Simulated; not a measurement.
Gas-phase reaction R1 → P1 + P2, each structure at its B3LYP-D3(BJ)/def2-SVP stationary point, reached from a drawn start (curvature not checked).
R1, Cl2Fe (SMILES [Cl][Fe][Cl]) (charge 0, multiplicity 5):
| atom | x (Å) | y (Å) | z (Å) |
|---|---|---|---|
| Fe | 0.0000 | 0.0000 | 0.0001 |
| Cl | 2.1517 | -0.0036 | 0.0080 |
| Cl | -2.1517 | 0.0036 | -0.0082 |
P1, ClFe (SMILES [Cl][Fe]) (charge 0, multiplicity 6):
```xyz
2

Fe    -0.009    -0.019    -1.100
Cl     0.009     0.019     1.100
```
P2: Cl atom, charge 0, multiplicity 2.

P less R. No zero-point or thermal terms; open shells are unrestricted; no spin–orbit coupling. The spin states of the d-block species are the ones drawn and need not be the lowest.

Correlated levels freeze the cores.

The values were computed with Gaussian orbitals. Each number belongs to the level named beside it.

Question: Give the reaction energy at the level SCS-MP2/def2-TZVPP.

Answer: 445 kJ/mol

Question: What reaction energy does CCSD(T)/def2-TZVPP give?

Answer: 439 kJ/mol

Question: What is the computed reaction energy (BLYP/def2-TZVPP)?

Answer: 464 kJ/mol
